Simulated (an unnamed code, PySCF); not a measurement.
Gas-phase reaction (SMILES): [O]=[Sn][Br] -> [O]=[Sn] + Br atom; the Br-Sn bond at the site shown breaks (other sites are not compared here).

Structures are relaxed separately at B3LYP-D3(BJ)/def2-TZVP in the unnamed code. Valence correlation only, unless marked. Open shells are spin-unrestricted. No spin-orbit coupling. Frozen are the shells of the preceding noble gas and the d and f shells that filled before the atom's block. Past Kr the def2 sets carry scalar-relativistic core potentials. Basis-set limits of correlation are two-point, X^-3; Hartree-Fock from the larger set. [CCSD(T)-MP2]/basis is that difference in the basis named. Unstable Hartree-Fock reference: [O]=[Sn]. High T1 diagnostic, so coupled cluster is less sure: [O]=[Sn]. Thermal terms are rigid-rotor harmonic-oscillator values from B3LYP-D3(BJ) frequencies (PySCF) at 298.15 K and 1 atm. 1 Eh = 627.5095 kcal/mol. Atoms have translation alone.

```json
[
 {"species": "[O]=[Sn][Br]", "E, RI-MP2/CBS(def2-TZVPPD,def2-QZVPPD)+[CCSD(T)-MP2]/def2-TZVPPD (unnamed code) (Eh)": "-2861.30313", "E, wB97M-V/def2-TZVPD (unnamed code) (Eh)": "-2863.51136", "H - E (Eh)": "0.00719"},
 {"species": "[O]=[Sn]", "E, RI-MP2/CBS(def2-TZVPPD,def2-QZVPPD)+[CCSD(T)-MP2]/def2-TZVPPD (unnamed code) (Eh)": "-288.62077", "E, wB97M-V/def2-TZVPD (unnamed code) (Eh)": "-289.48564", "H - E (Eh)": "0.00530"},
 {"species": "Br atom", "E, RI-MP2/CBS(def2-TZVPPD,def2-QZVPPD)+[CCSD(T)-MP2]/def2-TZVPPD (unnamed code) (Eh)": "-2572.63320", "E, wB97M-V/def2-TZVPD (unnamed code) (Eh)": "-2573.96842", "H - E (Eh)": "0.00236"}
]
```

Work out ΔE and ΔH at 298.15 K at the first level, then ΔH at the second.


1. ΔE = [(-288.62077) + (-2572.63320)] - [(-2861.30313)] = 0.04916 Eh = 30.8 kcal/mol at RI-MP2/CBS(def2-TZVPPD,def2-QZVPPD)+[CCSD(T)-MP2]/def2-TZVPPD.
2. The terms H - E add up to 0.00047 Eh, so ΔH = (0.04916 + (0.00047))×627.5095 = 31.1 kcal/mol.
3. At wB97M-V/def2-TZVPD the same steps give ΔE = 36.0 and ΔH = 36.3 kcal/mol, a shift of +5.2 from the first level.
4. These values are not checked against measurement here, since the tables used lack a sound gas-phase enthalpy of formation for at least one species.
